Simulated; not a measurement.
A set of 12 reactions (atomization), with CCSD(T)/CBS values in kJ/mol:

```json
{"reaction": "`COCBCl` → B• + 2 C• + Cl• + 6 H• + O•", "ΔE": "4109.0"}
{"reaction": "`CBCC[SiH3]` → B• + 3 C• + 11 H• + Si•", "ΔE": "5836.7"}
{"reaction": "`C1[SiH2][SiH2][SiH2]1` → C• + 8 H• + 3 Si•", "ΔE": "3847.3"}
{"reaction": "`[AlH2][O]C[SeH]` → Al• + C• + 5 H• + O• + Se•", "ΔE": "2911.8"}
{"reaction": "`COCCN` → 3 C• + 9 H• + N• + O•", "ΔE": "5276.3"}
{"reaction": "`FC(F)(F)C[O][Ge]([Cl])([Cl])[Cl]` → 2 C• + 3 Cl• + 3 F• + Ge• + 2 H• + O•", "ΔE": "4499.4"}
{"reaction": "`C/C(Cl)=C\\[SiH3]` → 3 C• + Cl• + 7 H• + Si•", "ΔE": "4403.5"}
{"reaction": "`[SiH3]CCS` → 2 C• + 8 H• + S• + Si•", "ΔE": "4095.5"}
{"reaction": "`[SiH3]CCCl` → 2 C• + Cl• + 7 H• + Si•", "ΔE": "3768.8"}
{"reaction": "`C[SiH2][SiH2][SiH3]` → C• + 10 H• + 3 Si•", "ΔE": "4406.7"}
{"reaction": "`O[CH2][Zn][I]` → C• + 3 H• + I• + O• + Zn (atom)", "ΔE": "2109.6"}
{"reaction": "`NC(O)[SiH2]F` → C• + F• + 6 H• + N• + O• + Si•", "ΔE": "3978.2"}
```

Program: an electronic-structure code. Geometries: PBE0-D4/def2-TZVP. ΔE: electronic, gas phase. CCSD(T)/CBS adds triple-zeta CCSD(T) − MP2 to the extrapolated MP2 energy (def2 sets, frozen cores). This one scheme is used for every species, atoms too. For atomizations the MP2-based limit and the directly extrapolated one differ by several kJ/mol either way, and by 10 to 25 for some Ge, Se and Sn compounds, so smaller differences from it don't rank the levels. Functionals use def2-TZVPP. B3LYP here is the variant with VWN-RPA as its local correlation; programs differ in this. HSE06 is defined as in plane-wave codes. Open shells (•) are unrestricted, without spin–orbit coupling. Spin–orbit coupling would lower the free atoms: a little for Al, B, C, Cl, F, O, S, Si; clearly for Ge, Se; strongly for I. def2 core potentials past Kr. For Ge, I, Se outer-core shells are correlated without core-valence functions, so the limit isn't a true one: a few kJ/mol of doubt a bond, and 10 to 20 or more in all where bonds break to atoms. Scalar relativity is left out up to krypton. One conformer a species, not always the lowest. Close contacts that the SMILES don't draw, and that count in the energies: Se···Al 2.66 Å in `[AlH2][O]C[SeH]`.

Q: Give the mean, mean absolute and largest difference (level minus CCSD(T)/CBS, kJ/mol) for: BLYP-D4, r2SCAN0-D4, PBE-QIDH, BLYP, r2SCAN, PBE0, B3LYP, r2SCANh, HSE06, CAM-B3LYP, HF/def2-TZVPP, MP2/def2-TZVPP, CCSD/def2-TZVPP, MP2/CBS(def2). (An estimate is asked.)

A: The calculation gave: 
| level | mean | mean absolute | largest |
| --- | --- | --- | --- |
| BLYP-D4 | -29.3 | 30.4 | -61.7 |
| r2SCAN0-D4 | -42.8 | 42.8 | -99.0 |
| PBE-QIDH | -26.5 | 26.7 | -65.9 |
| BLYP | -84.2 | 84.2 | -129.4 |
| r2SCAN | 3.8 | 13.3 | 34.2 |
| PBE0 | -21.9 | 25.2 | -65.7 |
| B3LYP | -51.5 | 51.5 | -137.5 |
| r2SCANh | -18.6 | 20.2 | -58.0 |
| HSE06 | -17.8 | 24.0 | -62.8 |
| CAM-B3LYP | -13.2 | 21.7 | -52.6 |
| HF/def2-TZVPP | -1086.6 | 1086.6 | -1504.2 |
| MP2/def2-TZVPP | -56.0 | 70.1 | -145.8 |
| CCSD/def2-TZVPP | -160.3 | 160.3 | -238.3 |
| MP2/CBS(def2) | 48.0 | 58.0 | 213.2 |

The largest T1 diagnostic in the set is 0.018, for Al• (customary mark 0.045).

CCSD(T)/CBS is a level of theory with its own doubt, and the functionals carry their triple-zeta basis error, so these figures describe this set and don't rank the functionals.

Wall-clock times of runs on species here (7 to 16 atoms): BLYP-D4/def2-TZVPP single point (12 runs), 1.2 to 4.1 s each on 4 threads, plus one NVIDIA H100 GPU for one of the runs; PBE0-D4/def2-TZVPP single point (12 runs), 1.8 to 5.5 s each on 4 threads, plus one NVIDIA H100 GPU for one of the runs; r2SCAN0-D4/def2-TZVPP single point (12 runs), 2.4 to 9 s each on 4 threads, plus one NVIDIA H100 GPU for one of the runs; PBE0-D4/def2-TZVP relaxation (12 runs), 9 to 38 s each on 4 threads, plus one NVIDIA H100 GPU for one of the runs; CCSD(T)/def2-TZVPP single point (11 runs), 17 s to 7.7 min each on 4 threads, plus one NVIDIA H100 GPU for one of the runs; PBE0-D4/def2-TZVP vibrational analysis (12 runs), 79 s to 5.1 min each on 4 threads, plus one NVIDIA H100 GPU for one of the runs. They ran on various AMD EPYC, Arm Neoverse and Intel Xeon processors. The hosts and some GPUs were shared, and the program was a development build.
